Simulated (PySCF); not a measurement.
**Electron correlation in Am⁺ (americium, charge +1)**

[Rn] 5f7 6d1, high-spin 9D determinant (an excited configuration). All numbers are calculated (PySCF 2.14, scalar relativity by spin-free X2C-1e, in cc-pVDZ-X2C). Frozen: [Kr] 4d10 4f14; 34 electrons correlated.

MP2 pair energies summed by pair of shells (mhartree):

```
 pair   energy  share (%)
5f-6p  -175.61       19.4
5d-5f  -146.29       16.2
5d-5d  -110.86       12.2
5f-5f   -98.53       10.9
6p-6p   -90.76       10.0
5d-6p   -89.25        9.9
5f-6s   -29.97        3.3
5p-5d   -28.52        3.2
5d-6s   -27.36        3.0
6s-6p   -25.57        2.8
6p-6d   -17.98        2.0
5f-6d   -12.82        1.4
5p-5f   -12.78        1.4
5p-5p    -8.02        0.9
5p-6p    -6.44        0.7
5s-5d    -4.52        0.5
5p-6s    -4.02        0.4
6s-6s    -4.01        0.4
5d-6d    -3.84        0.4
5s-5p    -2.53        0.3
6s-6d    -1.87        0.2
5s-5f    -1.86        0.2
5s-6p    -0.60        0.1
5s-5s    -0.51        0.1
5p-6d    -0.25        0.0
5s-6s    -0.18        0.0
5s-6d    -0.02        0.0
```

Total MP2 correlation energy: -904.97 mhartree.

Same-spin part -393.13 and opposite-spin part -511.84 mhartree; SCS-MP2 scales them by 1/3 and 6/5 to -745.26 mhartree.

This basis was not built for core-valence correlation, so the inner-shell part is incomplete.
